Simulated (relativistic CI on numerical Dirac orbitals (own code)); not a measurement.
Forbidden transitions in Rf96+

These numbers are calculated, not measured: Dirac-Coulomb-Breit CI, separate exchange-only KLI orbitals for each configuration, QED by a radiative potential, unscaled Slater integrals (own radial code, finite nucleus).

Configuration list (outside the closed core 1s2): 2s2.2p4, 2s.2p5, 2p6, 2s2.2p3.3s, 2s2.2p3.3p, 2s2.2p3.3d, 2p5.3s, 2p5.3p, 2s.2p4.3s, 2p5.3d, 2s.2p4.3p, 2s2.2p3.4s, 2s.2p4.3d, 2s2.2p3.4p, 2s2.2p3.4d, 2s2.2p3.4f, 2s2.2p2.3s2, 2s2.2p2.3s.3p, 2s2.2p3.5s, 2s2.2p2.3s.3d, 2s2.2p3.5p, 2s2.2p2.3p2, 2s2.2p3.5d, 2s2.2p3.5f, 2s2.2p3.5g, 2s2.2p2.3p.3d, 2s.2p4.4s, 2s.2p3.3s2, 2s2.2p2.3d2, 2s.2p4.4p, 2s.2p4.4d, 2s.2p3.3s.3p, 2s.2p4.4f, 2s.2p3.3s.3d, 2s.2p3.3p2, 2s.2p3.3p.3d. Levels of other configurations are missing.

```tsv
λ vac (Å)	Lower	Upper	Type	A (s⁻¹)	gf	Branching (%)
0.4535	2s2.2p4 3P_2 [1]	2s.2p4.3d 3F_3 [123]	E2	3.29e+13	7.10e-03	3.6
0.4537	2s2.2p4 3P_2 [1]	2s.2p4.3d 3D_1 [121]	E2	2.23e+13	2.06e-03	2.0
0.4553	2s2.2p4 1S_0 [2]	2s.2p4.3d 3D_2 [122]	E2	5.42e+13	8.42e-03	4.5
0.4565	2s2.2p4 3P_2 [1]	2s.2p4.3d 5D_2 [116]	E2	2.28e+13	3.56e-03	5.8
0.4565	2s2.2p4 3P_2 [1]	2s.2p4.3d 5D_3 [114]	E2	4.52e+13	9.89e-03	5.8
0.4566	2s2.2p4 3P_2 [1]	2s.2p4.3d 3F_4 [113]	E2	8.21e+13	2.31e-02	32.7
0.4690	2s2.2p4 3P_2 [1]	2s2.2p3.3p 1D_2 [82]	E2	5.80e+12	9.56e-04	6.6
0.4691	2s2.2p4 3P_2 [1]	2s2.2p3.3p 3P_1 [81]	E2	4.04e+12	4.00e-04	4.6
0.4701	2s2.2p4 1S_0 [2]	2s2.2p3.3p 3D_2 [83]	E2	9.22e+12	1.53e-03	12.1
0.4704	2s2.2p4 3P_2 [1]	2s2.2p3.3p 3D_3 [80]	E2	5.76e+12	1.34e-03	8.1
0.4704	2s2.2p4 3P_2 [1]	2s2.2p3.3p 1P_1 [79]	E2	6.50e+12	6.47e-04	8.9
0.4704	2s2.2p4 3P_2 [1]	2s2.2p3.3p 3F_4 [78]	E2	1.03e+13	3.07e-03	13.8
0.4706	2s2.2p4 3P_2 [1]	2s2.2p3.3p 3P_2 [77]	E2	4.00e+12	6.64e-04	5.5
0.4707	2s2.2p4 3P_2 [1]	2s2.2p3.3p 3P_0 [76]	E2	1.09e+13	3.61e-04	14.2
0.4707	2s2.2p4 3P_2 [1]	2s2.2p3.3p 5P_3 [75]	E2	4.74e+12	1.10e-03	6.5
0.4762	2s2.2p4 3P_2 [1]	2s2.2p3.4f 3F_3 [73]	E2	4.14e+13	9.86e-03	3.3
0.4762	2s2.2p4 3P_2 [1]	2s2.2p3.4f 3F_4 [71]	E2	6.93e+13	2.12e-02	5.4
0.4780	2s2.2p4 1S_0 [2]	2s2.2p3.4f 1D_2 [74]	E2	3.78e+13	6.48e-03	3.0
0.4833	2s2.2p4 3P_2 [1]	2s2.2p3.4p 3P_1 [56]	E2	3.67e+12	3.85e-04	2.2
0.4833	2s2.2p4 3P_2 [1]	2s2.2p3.4p 3D_3 [55]	E2	3.71e+12	9.09e-04	2.1
0.6332	2s2.2p4 3P_2 [1]	2s2.2p3.3d 3F°_4 [23]	M2	1.18e+12	6.38e-04	52.1
0.6509	2s2.2p4 3P_2 [1]	2s2.2p3.3p 3P_0 [18]	E2	2.18e+13	1.38e-03	24.6
0.6510	2s2.2p4 3P_1 [3]	2s2.2p3.3p 1D_2 [82]	E2	3.79e+12	1.20e-03	4.3
0.6513	2s2.2p4 3P_1 [3]	2s2.2p3.3p 3P_1 [81]	E2	6.01e+12	1.15e-03	6.9
0.6515	2s2.2p4 1D_2 [4]	2s2.2p3.3p 1D_2 [82]	E2	1.05e+13	3.33e-03	11.9
0.6517	2s2.2p4 1D_2 [4]	2s2.2p3.3p 3P_1 [81]	E2	7.50e+12	1.43e-03	8.6
0.6538	2s2.2p4 3P_1 [3]	2s2.2p3.3p 3D_3 [80]	E2	1.96e+12	8.79e-04	2.8
0.6541	2s2.2p4 3P_2 [1]	2s2.2p3.3p 3P_1 [16]	E2	8.61e+12	1.66e-03	12.8
0.6542	2s2.2p4 3P_2 [1]	2s2.2p3.3p 3D_3 [15]	E2	8.61e+12	3.87e-03	12.7
0.6542	2s2.2p4 1D_2 [4]	2s2.2p3.3p 3D_3 [80]	E2	2.42e+12	1.09e-03	3.4
0.6542	2s2.2p4 3P_1 [3]	2s2.2p3.3p 3P_2 [77]	E2	3.54e+12	1.13e-03	4.9
0.6543	2s2.2p4 1D_2 [4]	2s2.2p3.3p 3F_4 [78]	E2	4.28e+12	2.47e-03	5.7
0.6544	2s2.2p4 3P_1 [3]	2s2.2p3.3p 5P_3 [75]	E2	2.35e+12	1.06e-03	3.2
0.6548	2s2.2p4 1D_2 [4]	2s2.2p3.3p 5P_3 [75]	E2	1.93e+12	8.67e-04	2.6
0.6561	2s2.2p4 1S_0 [2]	2s2.2p3.3p 3P_2 [17]	E2	4.32e+12	1.40e-03	6.4
0.6579	2s.2p5 3P°_2 [5]	2s.2p4.3p 5D°_4 [95]	E2	2.96e+12	1.73e-03	2.3
0.7332	2s2.2p4 3P_1 [3]	2s2.2p3.3p 3D_1 [37]	E2	4.85e+12	1.17e-03	36.6
0.7338	2s2.2p4 1D_2 [4]	2s2.2p3.3p 3D_1 [37]	E2	4.85e+12	1.17e-03	36.6
0.7340	2s2.2p4 1D_2 [4]	2s2.2p3.3p 3P_2 [36]	E2	6.56e+12	2.65e-03	27.1
0.7373	2s2.2p4 3P_2 [1]	2s2.2p3.3p 3P_1 [14]	E2	9.51e+12	2.33e-03	78.6
0.7374	2s2.2p4 3P_2 [1]	2s2.2p3.3p 3D_2 [13]	E2	1.32e+13	5.39e-03	73.4
0.7375	2s2.2p4 3P_1 [3]	2s2.2p3.3p 3F_3 [35]	E2	1.87e+12	1.07e-03	12.9
0.7379	2s2.2p4 3P_1 [3]	2s2.2p3.3p 3F_2 [34]	E2	8.26e+12	3.37e-03	65.1
0.7381	2s2.2p4 1D_2 [4]	2s2.2p3.3p 3F_3 [35]	E2	1.13e+13	6.43e-03	77.2
0.7420	2s2.2p4 1S_0 [2]	2s2.2p3.3p 3D_2 [13]	E2	3.67e+12	1.51e-03	20.3
```

Terms are leading LS components. Brackets give the number of a level in order of energy, since labels repeat. The list gives strong lines, with weight on those to low levels, among the lowest 322 of 1883 levels, so that lines to higher ones, which can be the strongest, are missing. Levels whose partners in the same complex of configurations lie outside the list can be far off, and so can their lines. Rates are taken at the computed energies, electric ones in the length gauge.

At this charge energies of transitions that change n are usually good to better than 1 %, and those within a shell (Δn = 0) to a few per cent.

LS names give the leading component of a level, which can be under half, so a name can repeat, a term be missing and a line seem to break the LS rules.

Time and hardware: the run behind this took 4 s (wall time) on one thread (processor not recorded).
